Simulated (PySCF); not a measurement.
Ligands exchanged one at a time, Si OCH3-I. Gas-phase values, no solvent. One relaxed conformer stands for each flexible species; it need not be the lowest. Strings in code marks are SMILES.

The HOMO from two functionals at the same geometries (PBE0-D3(BJ)/def2-SVP), both in PySCF: PBE-D3(BJ)/def2-TZVP and M06-2X/def2-TZVP. 

```json
[
 {"species": "1 of 4 OCH3 replaced by I (`I[Si](OC)(OC)OC`)", "PBE-D3(BJ)/def2-TZVP (eV)": "-6.42"},
 {"species": "2 of 4 OCH3 replaced by I (`CO[Si](I)(I)OC` (C–O–Si–I torsion 180°, I–Si–O–C torsion -62°))", "PBE-D3(BJ)/def2-TZVP (eV)": "-6.39"},
 {"species": "3 of 4 OCH3 replaced by I", "PBE-D3(BJ)/def2-TZVP (eV)": "-6.43"},
 {"species": "4 of 4 OCH3 replaced by I (`I[Si](I)(I)I`)", "PBE-D3(BJ)/def2-TZVP (eV)": "-6.58"}
]
```

Question: What does M06-2X/def2-TZVP give for each?

Answer: 
- 1 of 4 OCH3 replaced by I (`I[Si](OC)(OC)OC`): -8.81
- 2 of 4 OCH3 replaced by I (`CO[Si](I)(I)OC` (C–O–Si–I torsion 180°, I–Si–O–C torsion -62°)): -8.68
- 3 of 4 OCH3 replaced by I: -8.72
- 4 of 4 OCH3 replaced by I (`I[Si](I)(I)I`): -8.87
Over these rows, drawn at random from the members with no instability flagged (it was tested for open shells, ions and some series alone), PBE minus M06-2X: mean +2.32 eV, from +2.29 eV to +2.39 eV.
